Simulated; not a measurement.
Results of a calculation; reference values are marked as such.
Dynamic dipole polarisability and lines of the nobelium ion No22+, [Hg]. Level of theory: scalar-relativistic Kohn-Sham, LDA (Slater exchange, VWN5 correlation), spin-unpolarised, spherical densities, finite nucleus; Fermi nuclear charge, rms radius of each element as measured or else 0.836 A^(1/3) + 0.57 fm (a radial shooting solver on a logarithmic mesh with Libxc functionals). Time-dependent linear response with the Hartree and adiabatic LDA kernel, continuum included through the Sternheimer equations, no spin-orbit coupling, so fine structure and intercombination lines are absent. Lines are the poles of the dipole polarisability below minus the highest occupied eigenvalue, found on a grid refined at the orbital gaps; the lowest seven at most are given, and weak or close lines can be missed. The first line takes the name of the lowest orbital gap if no other gap lies below it; otherwise a line is named after a gap within 0.6 % of it, if that gap stands alone.

| photon energy (eV) | alpha (bohr^3) |
|---|---|
| 0 | 0.5437 |
| 8.084 | 0.5476 |
| 56.585 | 0.9694 |
| 105.09 | 0.08492 |
| 153.59 | 0.5309 |
| 202.09 | -2.790 |
| 250.59 | -0.4684 |
| 299.09 | -0.1886 |

Lines (eV, oscillator strength): 73.627 (16.84 nm, 6s-6p), f = 2.05; 166.78 (7.434 nm, unassigned), f = 0.0295; 196.14 (6.321 nm, unassigned), f = 9.89; 219.03 (5.661 nm, unassigned), f = 2.91; 228.89 (5.417 nm, 6s-7p), f = 0.299. Higher lines, where found, are left out when the end of the mesh affects them. Those listed give 96 % of the static polarisability (sum of f/w^2). Orbital energy gaps for comparison: 6s-6p 68.818 eV; 5d-5f 163.48 eV; 5d-6p 216.17 eV; 6s-7p 227.90 eV; 6s-8p 310.53 eV.

The calculation behind this needed 10 s (wall time) on one thread (processor not recorded).
